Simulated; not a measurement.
Consider the redistribution: `C[SiH2]S[SiH2]Cl` + `C[SiH2]N[SiH2]F` → `C[SiH2]N[SiH2]Cl` + `C[SiH2]S[SiH2]F`.

Gas-phase electronic energies from the program, PBE0-D4/def2-TZVP geometries. CCSD(T)/CBS adds triple-zeta CCSD(T) − MP2 to the extrapolated MP2 energy (def2 sets, frozen cores). Functionals use def2-TZVPP. B3LYP here is the variant with VWN-RPA as its local correlation; programs differ in this. One conformer a species, not always the lowest.

`C[SiH2]S[SiH2]Cl`:

Z-matrix (Å, degrees):
```
C
Si 1 1.861
H 1 1.092 2 110.6
H 1 1.092 2 110.5 3 -119.9
H 1 1.093 2 110.4 3 120.1
S 2 2.151 1 111.6 3 60.7
H 2 1.484 1 111.5 3 179.5
H 2 1.491 1 110.7 3 -59.0
Si 6 2.121 2 94.3 1 -94.5
Cl 9 2.050 6 108.2 2 165.3
H 9 1.483 6 110.9 2 47.0
H 9 1.480 6 111.7 2 -76.3
```

`C[SiH2]N[SiH2]F`:

```xyz
13

C     0.545   -0.234    2.056
Si   -0.047   -0.983    0.455
N    -0.812    0.176   -0.591
Si   -0.191    0.883   -2.011
F     0.722    2.167   -1.711
H     1.267    0.563    1.867
H    -0.288    0.189    2.624
H     1.024   -0.993    2.681
H    -1.005   -2.081    0.757
H     1.098   -1.526   -0.322
H    -1.683    0.565   -0.256
H    -1.311    1.367   -2.850
H     0.683   -0.092   -2.698
```

`C[SiH2]N[SiH2]Cl`:

```xyz
13

C     1.875   -0.706    0.558
Si    0.035   -0.768    0.843
N    -0.890   -0.306   -0.555
Si   -1.523    1.239   -0.904
Cl   -0.104    2.548   -1.651
H     2.416   -0.990    1.465
H     2.185    0.303    0.273
H     2.174   -1.391   -0.239
H    -0.359   -2.149    1.238
H    -0.355    0.187    1.913
H    -0.866   -0.949   -1.335
H    -2.564    1.126   -1.949
H    -2.023    1.854    0.343
```

`C[SiH2]S[SiH2]F`:

Z-matrix (Å, degrees):
```
C
Si 1 1.860
H 1 1.092 2 110.6
H 1 1.093 2 110.3 3 120.1
H 1 1.092 2 110.4 3 -119.9
S 2 2.156 1 111.5 3 58.5
H 2 1.485 1 111.6 3 -58.5
H 2 1.487 1 110.9 3 179.1
Si 6 2.109 2 98.6 1 81.3
F 9 1.602 6 111.2 2 -63.4
H 9 1.479 6 107.2 2 178.5
H 9 1.480 6 111.6 2 54.8
```

```tsv
level	ΔE (kJ/mol)	difference from CCSD(T)/CBS
PBE-D4	-2.5	-2.2
PBE0-D4	-1.7	-1.4
ωB97X-V	-2.4	-2.1
PBE	-1.3	-1.0
B3LYP	-2.0	-1.7
HF/def2-TZVPP	-2.0	-1.7
MP2/def2-TZVPP	-0.2	0.1
SCS-MP2/def2-TZVPP	-0.5	-0.2
MP2/def2-QZVPP	0.2	0.5
MP2/CBS(def2)	0.4	0.7
CCSD(T)/CBS	-0.3	0
```

Largest T1 diagnostic among the species: 0.011.

CCSD(T)/CBS has its own doubt, a few kJ/mol and more with outer-core shells, so smaller differences from it don't rank the levels.

Wall times of runs on species here (12 to 13 atoms): PBE-D4/def2-TZVPP single point (4 runs), 2 to 3.6 s each; PBE0-D4/def2-TZVPP single point (4 runs), 3 to 5 s each; wB97X-V/def2-TZVPP single point (4 runs), 6 to 12 s each; PBE0-D4/def2-TZVP relaxation (4 runs), 37 to 57 s each; PBE0-D4/def2-TZVP vibrational analysis (2 runs), 2.8 to 4.1 min each; CCSD(T)/def2-TZVPP single point (4 runs), 60 s to 5.3 min each. They ran on 4 threads of Arm Neoverse V1 or Intel Xeon 6975P-C (where recorded). Some hosts were shared, and the program was a development build.
